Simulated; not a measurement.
Reactions of `OB([SiH3])CF`.

Isolated molecules relaxed with PBE0-D4/def2-TZVP; ΔE leaves out vibrations. CBS: MP2 limit from def2 TZ/QZ plus the TZ coupled-cluster correction, frozen cores. This one scheme is used for every species. DFT in def2-TZVPP. B3LYP here is the variant with VWN-RPA as its local correlation; programs differ in this. Triplets are unrestricted, without spin–orbit coupling. Each species was taken in one conformer, which may not be the lowest.

| reaction | ωB97X-V (kJ/mol) | CCSD/CBS(def2) (kJ/mol) | B3LYP-D4 (kJ/mol) |
| --- | --- | --- | --- |
| `OB([SiH3])CF` + H₂ → `OB[SiH3]` + fluoromethane | -15 | -20 | -15 |
| `OB([SiH3])CF` + H–F → `OB(F)CF` + SiH₄ | -179 | -176 | -180 |
| `OB([SiH3])CF` + HCl → `OB(Cl)CF` + SiH₄ | -102 | -101 | -102 |
| `OB([SiH3])CF` + silanol → `OB([SiH3])O[SiH3]` + fluoromethane | -136 | -138 | -141 |
| `OB([SiH3])CF` + `OCF` → `OB([SiH3])OCF` + fluoromethane | -118 | -121 | -121 |
| `OB([SiH3])CF` → `FBOC[SiH3]` | -150 | -157 | -154 |
| `OB([SiH3])CF` → `[CH2]` (triplet) + `OB(F)[SiH3]` | 252 | 223 | 234 |
| `OB([SiH3])CF` + NH₃ → `NB([SiH3])CF` + H₂O | -9 | -13 | -11 |
| `OB([SiH3])CF` + H₂O → `OB(O)[SiH3]` + fluoromethane | -122 | -121 | -125 |
| `OB([SiH3])CF` + HCl → `OB([SiH3])Cl` + fluoromethane | -97 | -98 | -99 |

(1) Give the CCSD(T)/CBS values in the same order. (Estimate.)

Largest T1 diagnostic: 0.014, for `OB[SiH3]`.

Results:

(1) The calculation gave: -16, -173, -101, -138, -121, -156, 234, -14, -120, -99 kJ/mol.

Wall times of runs on species here (2 to 12 atoms): PBE0-D4/def2-TZVPP single point (21 runs), 0.05 to 3.7 s each; wB97X-V/def2-TZVPP single point (21 runs), 0.15 to 9.5 s each; PBE0-D4/def2-TZVP relaxation (21 runs), 0.15 s to 1.9 min each; CCSD(T)/def2-TZVPP single point (21 runs), 0.1 s to 3.5 min each. They ran on 2 to 4 threads of various AMD EPYC, Arm Neoverse and Intel Xeon processors (where recorded). Some hosts were shared, and the program was a development build.
